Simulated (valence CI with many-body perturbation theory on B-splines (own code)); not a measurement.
**Forbidden lines of Rf⁷²⁺**

Method: configuration interaction combined with many-body perturbation theory (CI+MBPT): four valence electrons over a frozen Dirac-Fock core [Ar] 3d10, radial functions for each j: 11 s, 11 p, 10 d, 8 f, 5 g, 2 h, with the one-electron correlation potential Σ1 (screened to all orders), the two-electron term Σ2, the three-electron term Σ3, Breit, model QED; selected single and double excitations, second order for the rest, scaled by the run's own slope (own B-spline code, finite nucleus).

No measured spectrum was set against this ion. As an estimate, large intervals hold to a few tenths of a per cent, small ones and those within an open d or f shell to about a per cent. Among the levels kept, up to 610 cm⁻¹ of a level comes from second order outside the variational space, and about a tenth of that is noise between levels of different J, which matters for small intervals.

Lines 1 to 18 of 18 in falling wavelength, among levels below 2241.2 eV, chosen from the decays that carry over 1 % of a level's rate. Wavelengths and rates use the calculated energies. Electric multipoles are in the length gauge, E1 and E2 with the static RPA response of the core. S is in atomic units (e²a₀⁴ for E2 and M2, e²a₀⁶ for E3), for M1 in squared Bohr magnetons. Weak lines are less certain than strong ones. Lines between different terms over intervals too small for the method are left out, as are lines whose strength nearly cancels. The highest levels of a list are the least certain.

Levels are named by their leading jj configuration (3d3/2^4 stands for four electrons in 3d with j = 3/2), which in mixed levels can hold well under half, so a name can repeat and another be missing. Letters in brackets count levels of one name in rising energy.

| λ vac (Å) | Upper | Lower | Type | A (s⁻¹) | S (a.u.) |
| --- | --- | --- | --- | --- | --- |
| 21.33 | (4s 4p1/2 4p3/2 4d5/2) J=4 [a] | (4s 4p1/2^2 4d5/2) J=3 | M1 | 1.02e+09 | 3.30e+00 |
| 20.58 | (4s^2 4p3/2 4d5/2) J=4 | (4s^2 4p1/2 4d5/2) J=3 | M1 | 9.88e+08 | 2.87e+00 |
| 20.58 | (4s^2 4p3/2 4d5/2) J=4 | (4s^2 4p1/2 4d5/2) J=3 | E2 | 9.22e+07 | 2.73e-03 |
| 20.51 | (4s^2 4p3/2 4d5/2) J=4 | (4s^2 4p1/2 4d5/2) J=2 | E2 | 1.67e+08 | 4.88e-03 |
| 20.29 | (4s^2 4p1/2 4p3/2) J=1 | (4s^2 4p1/2^2) J=0 | M1 | 1.29e+09 | 1.20e+00 |
| 20.12 | (4s^2 4p3/2^2) J=2 | (4s^2 4p1/2 4p3/2) J=2 | M1 | 9.85e+08 | 1.49e+00 |
| 20.12 | (4s^2 4p3/2^2) J=2 | (4s^2 4p1/2 4p3/2) J=2 | E2 | 3.98e+08 | 5.85e-03 |
| 20.07 | (4s^2 4p1/2 4p3/2) J=2 | (4s^2 4p1/2^2) J=0 | E2 | 2.31e+08 | 3.37e-03 |
| 19.91 | (4s^2 4p3/2^2) J=2 | (4s^2 4p1/2 4p3/2) J=1 | M1 | 9.91e+08 | 1.45e+00 |
| 19.91 | (4s^2 4p3/2^2) J=2 | (4s^2 4p1/2 4p3/2) J=1 | E2 | 1.68e+08 | 2.34e-03 |
| 19.64 | (4s^2 4p3/2^2) J=0 | (4s^2 4p1/2 4p3/2) J=2 | E2 | 6.44e+08 | 1.68e-03 |
| 19.44 | (4s^2 4p3/2^2) J=0 | (4s^2 4p1/2 4p3/2) J=1 | M1 | 2.11e+09 | 5.74e-01 |
| 11.70 | (4s 4p1/2 4p3/2 4d3/2) J=4 | (4s^2 4p1/2 4p3/2) J=2 | E2 | 2.98e+09 | 5.24e-03 |
| 11.60 | (4s 4p1/2^2 4d3/2) J=2 | (4s^2 4p1/2^2) J=0 | E2 | 3.49e+09 | 3.27e-03 |
| 11.57 | (4p1/2^2 4d3/2^2) J=2 | (4s 4p1/2^2 4d3/2) J=2 | E2 | 7.30e+09 | 6.77e-03 |
| 11.41 | (4p1/2^2 4d3/2^2) J=0 | (4s 4p1/2^2 4d3/2) J=2 | E2 | 1.13e+10 | 1.95e-03 |
| 10.05 | (4s^2 4p3/2^2) J=2 | (4s^2 4p1/2^2) J=0 | E2 | 1.21e+08 | 5.51e-05 |
| 9.543 | (4s^2 4p1/2 4f5/2) J=2 | (4s^2 4p1/2^2) J=0 | E2 | 1.15e+10 | 4.07e-03 |

The calculation behind this needed 2.5 min of wall time on one thread of Arm Neoverse V1. The host was shared with other jobs.
